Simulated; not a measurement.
Reaction (ligand exchange at the Sn–S bond): `C[O][SnH]([Cl])[S]C` + H–F → `C[O][SnH]([F])[Cl]` + CH₃SH

Isolated molecules relaxed with PBE0-D4/def2-TZVP; ΔE leaves out vibrations. CCSD(T)/CBS adds triple-zeta CCSD(T) − MP2 to the extrapolated MP2 energy (def2 sets, frozen cores). This one scheme is used for every species. Functionals use def2-TZVPP. B3LYP here is the variant with VWN-RPA as its local correlation; programs differ in this. def2 core potentials past Kr. For Sn outer-core shells are correlated without core-valence functions, which leaves a few kJ/mol of doubt a bond. Each species was taken in one conformer, which may not be the lowest.

`C[O][SnH]([Cl])[S]C`:

Z-matrix (Å, degrees):
```
C
O 1 1.411
H 1 1.096 2 111.8
H 1 1.097 2 112.4 3 122.1
H 1 1.093 2 107.7 3 -118.8
Sn 2 1.945 1 120.6 3 -67.6
S 6 2.380 2 107.6 1 -56.7
Cl 6 2.337 2 108.1 1 58.0
H 6 1.697 2 106.3 1 174.2
C 7 1.819 6 101.1 2 150.1
H 10 1.088 7 111.2 6 -52.5
H 10 1.089 7 111.5 6 71.0
H 10 1.090 7 105.7 6 -170.8
```

H–F:

```xyz
2

F     0.198   -0.109   -0.401
H    -0.198    0.109    0.401
```

`C[O][SnH]([F])[Cl]`:

Z-matrix (Å, degrees):
```
C
O 1 1.416
H 1 1.096 2 112.1
H 1 1.092 2 107.3 3 -118.8
H 1 1.095 2 111.8 3 122.4
Sn 2 1.931 1 121.3 3 -56.3
Cl 6 2.305 2 108.8 1 50.1
F 6 1.910 2 106.4 1 -61.6
H 6 1.686 2 111.9 1 178.0
```

CH₃SH:

Z-matrix (Å, degrees):
```
C
S 1 1.806
H 1 1.089 2 111.5
H 1 1.089 2 111.5 3 -123.8
H 1 1.090 2 106.2 3 118.1
H 2 1.342 1 97.1 3 61.9
```

Question: Is it downhill or uphill in electronic energy at CCSD(T)/CBS, and by how much? (Estimate.)

Answer: Computed: Uphill: ΔE = +0.12 eV.

Question: What do these levels give: r2SCAN-D4, PBE0-D4, B2PLYP, PBE, PBE0, B3LYP, MP2/def2-TZVPP, CCSD(T)/def2-TZVPP, HF/def2-QZVPP, HF/CBS(def2), MP2/CBS(def2), CCSD/CBS(def2)? (An estimate is asked.)

Answer: the program gave: r2SCAN-D4 0.01, PBE0-D4 0.13, B2PLYP -0.03, PBE 0.00, PBE0 0.04, B3LYP -0.11, MP2/def2-TZVPP 0.18, CCSD(T)/def2-TZVPP 0.08, HF/def2-QZVPP -0.22, HF/CBS(def2) -0.22, MP2/CBS(def2) 0.21, CCSD/CBS(def2) 0.08 eV.

Largest T1 diagnostic among the species: 0.014.

In def2-TZVPP, CCSD(T) changes the Hartree–Fock value by +0.26 eV (the triples alone add +0.04 eV) and MP2 changes it by +0.36 eV. The D4 term adds +0.16 eV with B3LYP and +0.09 eV with PBE0; it sums over pairs of atoms, weighted by their polarisabilities, and B3LYP, whose exchange is more repulsive, gets the larger term.

Wall times of runs on species here (2 to 13 atoms): PBE0-D4/def2-TZVPP single point (4 runs), 0.15 to 3 s each on 2 to 4 threads, plus one NVIDIA H100 GPU for one of the runs; CCSD(T)/def2-TZVPP single point (4 runs), 0.25 s to 2.5 min each on 2 to 4 threads, plus one NVIDIA H100 GPU for one of the runs; PBE0-D4/def2-TZVP vibrational analysis (3 runs), 1.2 s to 2 min each on 2 to 4 threads; PBE0-D4/def2-TZVP relaxation (4 runs), 0.76 to 43 s each on 2 to 4 threads, plus one NVIDIA H100 GPU for one of the runs. They ran on AMD EPYC 7R13 or Intel Xeon 6975P-C (where recorded). Some hosts and some GPUs were shared, so the times are rough. The program was a development build.
